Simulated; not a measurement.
A set of 12 reactions (hydrolysis), with CCSD(T)/CBS values in kJ/mol:

| reaction | ΔE |
| --- | --- |
| `CCC[BH][AlH2]` + H₂O → `OC[BH][AlH2]` + `CC` | 60.6 |
| `CC[O][GeH]([CH3])[F]` + H₂O → `[CH3][GeH]([OH])[F]` + `CCO` | 6.9 |
| `OCC(O)CF` + H₂O → `OCC(O)O` + `CF` | 16.4 |
| `[NH2][Ta](=[O])([OH])[F]` + H₂O → `[NH2][Ta](=[O])([OH])[OH]` + H–F | 46.5 |
| `F[Si]1([GeH3])CS1` + H₂O → `O[Si]1(F)CS1` + GeH₄ | -79.1 |
| `C[CH2][In]([F])[SH]` + H₂O → `[OH][In]([F])[SH]` + `CC` | -36.4 |
| `CB(O)[SiH3]` + H₂O → `OB(O)[SiH3]` + CH₄ | -119.4 |
| `O[CH2][Ga]([F])[Cl]` + H₂O → `O[CH2][Ga]([OH])[F]` + HCl | 62.5 |
| `[SH][In]([SH])[Cl]` + H₂O → `[OH][In]([SH])[SH]` + HCl | 89.9 |
| `[CH3][In]([CH3])[NH2]` + H₂O → `[CH3][In]([NH2])[OH]` + CH₄ | -58.5 |
| `C[CH2][GeH2][SiH3]` + H₂O → `[OH][GeH2][SiH3]` + `CC` | -27.9 |
| `[SiH3][GeH2][B](Cl)Cl` + H₂O → `OB(Cl)Cl` + `[SiH3][GeH3]` | -122.5 |

Isolated molecules relaxed with PBE0-D4/def2-TZVP; ΔE leaves out vibrations. CCSD(T)/CBS adds triple-zeta CCSD(T) − MP2 to the extrapolated MP2 energy (def2 sets, frozen cores). This one scheme is used for every species. Functionals use def2-TZVPP. B3LYP here is the variant with VWN-RPA as its local correlation; programs differ in this. def2 core potentials past Kr. For Ga, Ge, In, Ta outer-core shells are correlated without core-valence functions, which leaves a few kJ/mol of doubt a bond. Scalar relativity is left out up to krypton. Each species was taken in one conformer, which may not be the lowest.

(1) Give the mean, mean absolute and largest difference (level minus CCSD(T)/CBS, kJ/mol) for: PBE-D4, r2SCAN-D4, B3LYP-D4, ωB97X-V, ωB97M-V, B2PLYP, B3LYP, MP2/def2-TZVPP, SCS-MP2/def2-TZVPP, CCSD/def2-TZVPP, CCSD(T)/def2-TZVPP, HF/def2-QZVPP, SCS-MP2/def2-QZVPP, HF/CBS(def2). (Best estimate.)

The largest T1 diagnostic in the set is 0.020, for `[NH2][Ta](=[O])([OH])[OH]` (customary mark 0.02).

CCSD(T)/CBS is a level of theory with its own doubt, and the functionals carry their triple-zeta basis error, so these figures describe this set and don't rank the functionals.

Results:

(1) Computed: 
```
             level   mean  mean absolute  largest
            PBE-D4   -1.2            4.9     14.9
         r2SCAN-D4   -5.5            6.9    -12.8
          B3LYP-D4   -5.3            6.6    -13.1
           ωB97X-V   -5.7            6.9    -14.1
           ωB97M-V   -4.2            5.8    -14.9
            B2PLYP   -8.2            9.1    -16.2
             B3LYP  -10.3           11.7    -24.8
    MP2/def2-TZVPP   -1.3            2.7     -5.2
SCS-MP2/def2-TZVPP   -5.3            5.4    -10.7
   CCSD/def2-TZVPP   -3.9            4.6    -11.2
CCSD(T)/def2-TZVPP   -3.0            3.5     -7.1
     HF/def2-QZVPP  -13.9           19.5    -38.1
SCS-MP2/def2-QZVPP   -3.8            3.9     -8.8
      HF/CBS(def2)  -13.9           19.5    -38.3
```

Wall-clock times of runs on species here (2 to 15 atoms): PBE-D4/def2-TZVPP single point (33 runs), 0.2 to 8.5 s each on 2 to 4 threads, plus one NVIDIA H100 GPU for 4 of the runs; wB97X-V/def2-TZVPP single point (33 runs), 0.4 to 17 s each on 2 to 4 threads, plus one NVIDIA H100 GPU for 4 of the runs; wB97M-V/def2-TZVPP single point (33 runs), 0.55 to 25 s each on 2 to 4 threads, plus one NVIDIA H100 GPU for 4 of the runs; PBE0-D4/def2-TZVP vibrational analysis (25 runs), 0.8 s to 6.2 min each on 2 to 4 threads, plus one NVIDIA H100 GPU for one of the runs. They ran on various AMD EPYC, Arm Neoverse and Intel Xeon processors (where recorded). Some hosts and some GPUs were shared with other jobs. The program was a development build.
